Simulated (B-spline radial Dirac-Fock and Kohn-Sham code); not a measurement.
# Fr⁴²⁺: scattering cross sections and density moments

System: the Fr⁴²⁺ ion, [Kr] 4d9.

These are calculated numbers from a radial atomic solver; the model is Dirac-Fock orbitals of the configuration average with a finite nucleus.

| Property | Result |
| --- | --- |
| Sum of ⟨r⟩ | 9.050 bohr |
| Sum of ⟨r²⟩ | 2.785 bohr² |
| Sum of ⟨1/r⟩ | 644.87 per bohr |
| Langevin diamagnetic susceptibility | -2.21 × 10⁻⁶ cm³/mol |
| Lamb shielding (α²/3)Σ⟨1/r⟩ | 11450 ppm |

Coherent scattering is the Thomson cross section weighted by f₀², without anomalous dispersion; incoherent scattering is Klein-Nishina weighted by S. The Lamb formula is the non-relativistic shielding expression. Electron correlation is left out. A dash stands where the photon energy is too low for the impulse approximation behind that column.

| hν (keV) | coherent (b) | incoherent (b) | incoherent per electron (b) |
| --- | --- | --- | --- |
| 2 | 1331 | – | – |
| 5 | 1254 | – | – |
| 10 | 1035 | – | – |
| 17.4793 | 705.1 | 5.813 | 0.129 |
| 30 | 400.7 | 9.813 | 0.218 |
| 100 | 72.01 | 16.08 | 0.357 |
| 500 | 4.140 | 12.38 | 0.275 |
| 1000 | 1.095 | 9.313 | 0.207 |

Incoherent scattering overtakes coherent scattering between 100 and 500 keV.
